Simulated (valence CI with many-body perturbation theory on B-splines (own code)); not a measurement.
**E1 line list for Ra⁵⁷⁺**

Calculated by configuration interaction combined with many-body perturbation theory (CI+MBPT): three valence electrons over a frozen Dirac-Fock core [Ar] 3d10, radial functions for each j: 11 s, 11 p, 9 d, 7 f, 5 g, 2 h, 1 i, with the one-electron correlation potential Σ1 (screened to all orders), the two-electron term Σ2, the three-electron term Σ3, Breit, model QED; selected single and double excitations, second order for the rest (own B-spline code, finite nucleus).

The last digits are not significant, and no measured levels were compared; by estimate large intervals hold to a few tenths of a per cent, small ones and those within an open d or f shell to about a per cent.

Lines 101 to 150 of 281 in falling wavelength, among levels below 1058.6 eV, chosen from the strongest by gf and those to the six lowest levels. Wavelengths and rates use the calculated energies. Electric multipoles are in the length gauge, E1 and E2 with the static RPA response of the core. Weak lines are less certain than strong ones. Lines between different terms over intervals too small for the method are left out, as are lines whose strength nearly cancels. The highest levels of a list are the least certain.

Levels are named by their leading jj configuration (3d3/2^4 stands for four electrons in 3d with j = 3/2), which in mixed levels can hold well under half, so a name can repeat and another be missing. Letters in brackets count levels of one name in rising energy.

| λ vac (Å) | Upper | Lower | A (s⁻¹) | S (a.u.) with core polarisation | S without |
| --- | --- | --- | --- | --- | --- |
| 46.93 | (4s 4p1/2 4f5/2) J=5/2 [b] | (4s 4p1/2 4d3/2) J=3/2 [b] | 2.82e+11 | 8.64e-02 | 9.03e-02 |
| 46.89 | (4s 4p1/2 4d5/2) J=5/2 [a] | (4s 4p1/2 4p3/2) J=3/2 [a] | 6.53e+11 | 1.99e-01 | 2.09e-01 |
| 46.89 | (4p1/2 4p3/2 4d5/2) J=5/2 [b] | (4p1/2 4p3/2^2) J=5/2 | 1.60e+11 | 4.87e-02 | 5.11e-02 |
| 46.79 | (4s 4p1/2 4f5/2) J=3/2 | (4s 4p1/2 4d3/2) J=3/2 [b] | 1.19e+11 | 2.40e-02 | 2.52e-02 |
| 46.75 | (4s 4p3/2 4d5/2) J=3/2 [b] | (4s 4p3/2^2) J=1/2 | 6.20e+11 | 1.25e-01 | 1.31e-01 |
| 46.74 | (4s 4p3/2 4d5/2) J=5/2 [b] | (4s 4p3/2^2) J=3/2 | 1.25e+12 | 3.79e-01 | 3.97e-01 |
| 46.63 | (4s 4p3/2 4d5/2) J=7/2 [a] | (4s 4p3/2^2) J=5/2 | 6.02e+11 | 2.41e-01 | 2.52e-01 |
| 46.61 | (4p1/2 4p3/2 4d5/2) J=5/2 [b] | (4p1/2 4p3/2^2) J=3/2 | 1.18e+12 | 3.55e-01 | 3.72e-01 |
| 46.49 | (4s 4p3/2 4d5/2) J=3/2 [a] | (4s 4p3/2^2) J=5/2 | 1.31e+11 | 2.59e-02 | 2.72e-02 |
| 46.32 | (4s 4p1/2 4f5/2) J=3/2 | (4s 4p1/2 4d3/2) J=1/2 | 3.67e+11 | 7.20e-02 | 7.54e-02 |
| 46.29 | (4s^2 4f5/2) J=5/2 | (4s^2 4d3/2) J=3/2 | 3.34e+11 | 9.82e-02 | 1.03e-01 |
| 46.12 | (4p1/2 4p3/2 4d5/2) J=3/2 [b] | (4p1/2 4p3/2^2) J=5/2 | 7.99e+10 | 1.55e-02 | 1.62e-02 |
| 46.10 | (4s 4p1/2 4d5/2) J=5/2 [b] | (4s 4p1/2 4p3/2) J=5/2 | 1.45e+11 | 4.22e-02 | 4.43e-02 |
| 45.73 | (4s 4p1/2 4d5/2) J=3/2 | (4s 4p1/2 4p3/2) J=5/2 | 2.64e+10 | 4.98e-03 | 5.24e-03 |
| 44.86 | (4s 4p3/2 4d5/2) J=7/2 [b] | (4s 4p3/2^2) J=5/2 | 7.49e+11 | 2.67e-01 | 2.80e-01 |
| 44.65 | (4s 4p1/2 4f5/2) J=7/2 | (4s 4p1/2 4d3/2) J=5/2 | 4.21e+11 | 1.48e-01 | 1.55e-01 |
| 44.64 | (4p1/2^2 4f5/2) J=5/2 | (4p1/2^2 4d3/2) J=3/2 | 5.25e+11 | 1.38e-01 | 1.45e-01 |
| 44.30 | (4s 4p1/2 4f5/2) J=5/2 [a] | (4s 4p1/2 4d3/2) J=3/2 [a] | 5.05e+11 | 1.30e-01 | 1.36e-01 |
| 44.26 | (4s 4p1/2 4d5/2) J=5/2 [b] | (4s 4p1/2 4p3/2) J=3/2 [a] | 1.09e+10 | 2.80e-03 | 2.94e-03 |
| 43.92 | (4s 4p1/2 4d5/2) J=3/2 | (4s 4p1/2 4p3/2) J=3/2 [a] | 8.80e+10 | 1.47e-02 | 1.55e-02 |
| 43.74 | (4s 4p1/2 4f5/2) J=5/2 [b] | (4s 4p1/2 4d3/2) J=5/2 | 1.23e+11 | 3.05e-02 | 3.20e-02 |
| 42.64 | (4s 4p3/2 4d5/2) J=5/2 [b] | (4s 4p3/2^2) J=5/2 | 8.36e+10 | 1.92e-02 | 2.02e-02 |
| 38.49 | (4s 4p3/2 4d3/2) J=7/2 | (4s^2 4d5/2) J=5/2 | 5.45e+10 | 1.23e-02 | 1.29e-02 |
| 36.76 | (4s^2 4f5/2) J=5/2 | (4s 4p1/2 4p3/2) J=3/2 [b] | 7.59e+10 | 1.12e-02 | 1.17e-02 |
| 35.19 | (4s^2 4f5/2) J=5/2 | (4s 4p1/2 4p3/2) J=5/2 | 7.77e+08 | 1.00e-04 | 1.05e-04 |
| 34.11 | (4s^2 4f5/2) J=5/2 | (4s 4p1/2 4p3/2) J=3/2 [a] | 3.54e+09 | 4.16e-04 | 4.37e-04 |
| 33.91 | (4s 4p1/2 4p3/2) J=3/2 [a] | (4s^2 4p1/2) J=1/2 | 1.89e+10 | 1.45e-03 | 1.53e-03 |
| 33.70 | (4p1/2 4p3/2 4d5/2) J=7/2 [a] | (4s 4p1/2 4d5/2) J=5/2 [b] | 1.24e+11 | 1.88e-02 | 1.97e-02 |
| 33.65 | (4s^2 4f7/2) J=7/2 | (4s 4p1/2 4p3/2) J=5/2 | 7.89e+09 | 1.19e-03 | 1.25e-03 |
| 33.60 | (4s 4p3/2 4d5/2) J=5/2 [a] | (4s^2 4d5/2) J=5/2 | 5.09e+11 | 5.71e-02 | 6.01e-02 |
| 33.28 | (4s 4p3/2^2) J=5/2 | (4s^2 4p3/2) J=3/2 | 8.17e+11 | 8.91e-02 | 9.37e-02 |
| 33.17 | (4p1/2 4p3/2 4d5/2) J=3/2 [a] | (4s 4p1/2 4d5/2) J=3/2 | 1.05e+12 | 7.59e-02 | 7.98e-02 |
| 33.02 | (4p1/2 4p3/2 4d5/2) J=7/2 [a] | (4s 4p1/2 4d5/2) J=7/2 | 1.26e+11 | 1.79e-02 | 1.89e-02 |
| 32.98 | (4p1/2 4p3/2^2) J=3/2 | (4s 4p1/2 4p3/2) J=1/2 | 1.53e+12 | 1.09e-01 | 1.14e-01 |
| 32.96 | (4s 4p3/2 4d5/2) J=7/2 [a] | (4s^2 4d5/2) J=5/2 | 3.37e+11 | 4.76e-02 | 5.01e-02 |
| 32.89 | (4s 4p3/2 4d5/2) J=3/2 [a] | (4s^2 4d5/2) J=5/2 | 2.99e+11 | 2.10e-02 | 2.21e-02 |
| 32.83 | (4p1/2 4p3/2 4d5/2) J=5/2 [a] | (4s 4p1/2 4d5/2) J=5/2 [b] | 1.05e+12 | 1.10e-01 | 1.15e-01 |
| 32.77 | (4p1/2 4p3/2^2) J=3/2 | (4s 4p1/2 4p3/2) J=3/2 [b] | 2.95e+11 | 2.05e-02 | 2.16e-02 |
| 32.65 | (4p1/2 4p3/2 4d5/2) J=9/2 | (4s 4p1/2 4d5/2) J=7/2 | 1.20e+12 | 2.06e-01 | 2.17e-01 |
| 32.64 | (4p1/2 4p3/2^2) J=5/2 | (4s 4p1/2 4p3/2) J=3/2 [b] | 1.43e+12 | 1.48e-01 | 1.55e-01 |
| 32.50 | (4p1/2 4p3/2 4d3/2) J=5/2 [a] | (4s 4p1/2 4d3/2) J=5/2 | 6.02e+11 | 6.12e-02 | 6.44e-02 |
| 32.32 | (4p1/2 4p3/2 4d5/2) J=7/2 [a] | (4s 4p1/2 4d5/2) J=5/2 [a] | 1.67e+12 | 2.22e-01 | 2.34e-01 |
| 32.26 | (4p1/2 4p3/2 4d3/2) J=3/2 [a] | (4s 4p1/2 4d3/2) J=5/2 | 4.13e+11 | 2.74e-02 | 2.88e-02 |
| 32.22 | (4p3/2^3) J=3/2 | (4s 4p3/2^2) J=3/2 | 4.19e+12 | 2.77e-01 | 2.91e-01 |
| 32.18 | (4p1/2 4p3/2 4d5/2) J=5/2 [a] | (4s 4p1/2 4d5/2) J=7/2 | 3.56e+11 | 3.51e-02 | 3.69e-02 |
| 32.10 | (4s 4p3/2 4d3/2) J=3/2 [b] | (4s^2 4d3/2) J=3/2 | 1.77e+12 | 1.15e-01 | 1.21e-01 |
| 32.08 | (4p1/2 4p3/2 4d3/2) J=3/2 [b] | (4s 4p1/2 4d3/2) J=3/2 [b] | 4.35e+11 | 2.83e-02 | 2.98e-02 |
| 32.07 | (4s 4p3/2 4d5/2) J=7/2 [b] | (4s^2 4d5/2) J=5/2 | 2.30e+12 | 3.00e-01 | 3.15e-01 |
| 32.01 | (4p1/2 4p3/2^2) J=1/2 | (4s 4p1/2 4p3/2) J=1/2 | 6.55e+11 | 2.12e-02 | 2.23e-02 |
| 31.93 | (4p1/2 4p3/2 4d5/2) J=5/2 [b] | (4s 4p1/2 4d5/2) J=3/2 | 5.92e+11 | 5.71e-02 | 6.01e-02 |

Cost: the calculation behind this needed 1.7 min of wall time on one thread of Arm Neoverse V2. The host was shared with other jobs.
